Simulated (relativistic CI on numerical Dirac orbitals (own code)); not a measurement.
# Level scheme of Mc⁵⁷⁺

Calculated at this level of theory: Dirac-Coulomb-Breit CI, KLI orbitals optimised for each configuration, a model potential for QED, unscaled Slater integrals (own radial code, finite nucleus).

Configurations in the expansion (outside the closed core [Ar] 3d10): 4s²4p⁶4d¹⁰4f¹², 4s²4p⁶4d⁹4f¹³, 4s²4p⁶4d¹⁰4f¹¹5s, 4s²4p⁶4d⁸4f¹⁴, 4s²4p⁶4d¹⁰4f¹⁰5s², 4s²4p⁵4d¹⁰4f¹³, 4s²4p⁶4d¹⁰4f¹¹5p, 4s²4p⁶4d¹⁰4f¹⁰5s5p, 4s²4p⁶4d⁹4f¹²5s, 4s²4p⁴4d¹⁰4f¹⁴, 4s²4p⁶4d⁸4f¹³5s, 4s4p⁶4d¹⁰4f¹³, 4s²4p⁶4d¹⁰4f¹¹5f, 4s²4p⁵4d¹⁰4f¹¹5s², 4p⁶4d¹⁰4f¹⁴, 4s4p⁶4d⁹4f¹⁴. Levels of other configurations are missing.

The lowest level is 4s²4p⁶4d¹⁰4f¹² ³H6, with 92 % of that term; Hund's rules for 4s²4p⁶4d¹⁰4f¹² give ³H with J = 6, in agreement.

```tsv
No.	Configuration	Term	J	E (Ry)	%	Next component (%)	Landé g	jj configuration (%)
1	4s²4p⁶4d¹⁰4f¹²	³H	6	0.0000	92	8 ¹I	1.142	4f7/2^6 (99)
2	4s²4p⁶4d¹⁰4f¹²	³F	4	0.1568	60	36 ¹G	1.133	4f7/2^6 (100)
3	4s²4p⁶4d¹⁰4f¹²	¹D	2	0.8021	53	31 ³P	1.087	4f7/2^6 (99)
4	4s²4p⁶4d¹⁰4f¹²	³P	0	1.8545	54	46 ¹S		4f7/2^6 (99)
5	4s²4p⁶4d¹⁰4f¹²	³H	5	3.1940	100		1.023	4f5/2^5 4f7/2^7 (100)
6	4s²4p⁶4d¹⁰4f¹²	¹G	4	3.4050	39	37 ³F	1.032	4f5/2^5 4f7/2^7 (100)
7	4s²4p⁶4d¹⁰4f¹²	³F	3	3.4652	100		1.073	4f5/2^5 4f7/2^7 (100)
8	4s²4p⁶4d¹⁰4f¹²	³P	2	4.0303	57	38 ³F	1.149	4f5/2^5 4f7/2^7 (98)
9	4s²4p⁶4d¹⁰4f¹²	¹I	6	4.1347	92	8 ³H	1.003	4f5/2^5 4f7/2^7 (99)
10	4s²4p⁶4d¹⁰4f¹²	³P	1	4.4148	100		1.491	4f5/2^5 4f7/2^7 (100)
11	4s²4p⁶4d¹⁰4f¹²	³H	4	6.5761	72	25 ¹G	0.853	4f5/2^4 4f7/2^8 (100)
12	4s²4p⁶4d¹⁰4f¹²	³F	2	7.1145	45	42 ¹D	0.899	4f5/2^4 4f7/2^8 (99)
13	4s²4p⁶4d¹⁰4f¹²	¹S	0	8.4263	54	46 ³P		4f5/2^4 4f7/2^8 (99)
14	4s²4p⁶4d¹⁰4f¹¹5s	⁵I°	8	35.0228	74	24 ³K°	1.205	4f7/2^5 5s (98)
15	4s²4p⁶4d¹⁰4f¹¹5s	³I°	7	35.2649	55	17 ⁵I°	1.098	4f7/2^5 5s (98)
16	4s²4p⁶4d¹⁰4f¹¹5s	³G°	5	35.5299	47	35 ⁵F°	1.228	4f7/2^5 5s (99)
17	4s²4p⁶4d¹⁰4f¹¹5s	³F°	4	35.6693	25	25 ¹G°	1.045	4f7/2^5 5s (99)
18	4s²4p⁶4d¹⁰4f¹¹5s	³H°	6	35.7309	49	40 ⁵G°	1.209	4f7/2^5 5s (98)
19	4s²4p⁶4d¹⁰4f¹¹5s	³P°	2	35.8932	40	24 ³D°	1.381	4f7/2^5 5s (99)
20	4s²4p⁶4d¹⁰4f¹¹5s	³G°	5	35.8946	29	27 ¹H°	1.059	4f7/2^5 5s (98)
21	4s²4p⁶4d¹⁰4f¹¹5s	³D°	1	35.9560	41	25 ¹P°	0.918	4f7/2^5 5s (100)
22	4s²4p⁶4d¹⁰4f¹¹5s	³D°	3	36.4795	61	15 ⁵D°	1.293	4f7/2^5 5s (98)
23	4s²4p⁶4d¹⁰4f¹¹5s	³D°	2	36.5689	35	33 ¹D°	1.008	4f7/2^5 5s (98)
24	4s²4p⁶4d¹⁰4f¹¹5s	³F°	4	36.8030	52	20 ⁵D°	1.255	4f7/2^5 5s (97)
25	4s²4p⁶4d¹⁰4f¹¹5s	¹F°	3	36.9187	28	26 ³F°	1.033	4f7/2^5 5s (97)
26	4s²4p⁶4d¹⁰4f¹¹5s	⁵I°	7	38.2388	72	19 ³I°	1.147	4f5/2^5 4f7/2^6 5s (99)
27	4s²4p⁶4d¹⁰4f¹¹5s	⁵I°	6	38.3466	49	40 ³I°	1.027	4f5/2^5 4f7/2^6 5s (99)
28	4s²4p⁶4d¹⁰4f¹¹5s	⁵F°	5	38.7033	38	29 ³H°	1.146	4f5/2^5 4f7/2^6 5s (99)
29	4s²4p⁶4d¹⁰4f¹¹5s	³H°	4	38.7330	32	30 ⁵F°	1.006	4f5/2^5 4f7/2^6 5s (99)
30	4s²4p⁶4d¹⁰4f¹¹5s	³H°	6	38.8001	39	36 ⁵G°	1.182	4f5/2^5 4f7/2^6 5s (99)
```

Energies count from the lowest computed level; ° marks odd parity. Filled j subshells are mostly left out of the jj labels.

The mean weight of the leading LS term, summed over parents, in these 30 levels is 56 %, and that of the leading jj configuration (from the same eigenvectors) 99 %, so jj coupling describes them better and the LS labels are nominal.

At this charge energies of transitions that change n are usually good to better than 1 %, and those within a shell (Δn = 0) to a few per cent.

LS names give the leading component of a level, which can be under half, so a name can repeat, a term be missing and a line seem to break the LS rules.

Run time: the run behind this took 1.8 s of wall time on one thread (processor not recorded).
